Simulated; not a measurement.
Reactions of AlH5OSSi (`[AlH2][O][SiH2]S`).

Isolated molecules relaxed with PBE0-D4/def2-TZVP; ΔE leaves out vibrations. CBS: MP2 limit from def2 TZ/QZ plus the TZ coupled-cluster correction, frozen cores. This one scheme is used for every species. Double bonds are as drawn, so ΔE can hold a change between cis and trans. Elements past krypton have def2 core potentials. For Sn outer-core shells are correlated without core-valence functions, which leaves a few kJ/mol of doubt a bond. One conformer a species, not always the lowest. Close contacts that the SMILES don't draw, and that count in the energies: S···Al 2.50 Å in `[AlH2][O]CS[SiH3]`; Al···F 2.01 Å in `CB(F)[NH][AlH2]`.

```csv
reaction,CCSD(T)/CBS(def2) (kJ/mol)
`[AlH2][O][SiH2]S` + `C[SiH2][AlH][AlH2]` → `C[SiH2][Al]([AlH2])[AlH2]` + `O[SiH2]S`,145
`[AlH2][O][SiH2]S` + `C1[SiH2][SiH2]1` → `[AlH2][SiH]1C[SiH2]1` + `O[SiH2]S`,?
`[AlH2][O][SiH2]S` + `[SiH3]/N=[CH]\[SnH3]` → `S[SiH2][SnH3]` + `[AlH2][O]/C=N\[SiH3]`,80
`[AlH2][O][SiH2]S` + `OCS` → `SCO[SiH2]S` + `[OH][AlH2]`,14
`[AlH2][O][SiH2]S` + `NCS[SiH3]` → `N[SiH2]S` + `[AlH2][O]CS[SiH3]`,?
`[AlH2][O][SiH2]S` + `CB(N)F` → `CB(F)[NH][AlH2]` + `O[SiH2]S`,68
```

Q: Fill in the missing values. (Best estimate.)

A: the program gave: `[AlH2][O][SiH2]S` + `C1[SiH2][SiH2]1` → `[AlH2][SiH]1C[SiH2]1` + `O[SiH2]S`: +110.7 kJ/mol; `[AlH2][O][SiH2]S` + `NCS[SiH3]` → `N[SiH2]S` + `[AlH2][O]CS[SiH3]`: +56.3 kJ/mol.

Largest T1 diagnostic: 0.015, for `[AlH2][SiH]1C[SiH2]1`.

Wall times of runs on species here (5 to 14 atoms): PBE0-D4/def2-TZVP relaxation (17 runs), 2.9 s to 2.9 min each; PBE0-D4/def2-TZVP vibrational analysis (13 runs), 22 s to 6.6 min each. They ran on 2 to 4 threads of various AMD EPYC, Arm Neoverse and Intel Xeon processors (where recorded). Some hosts were shared, and the program was a development build.
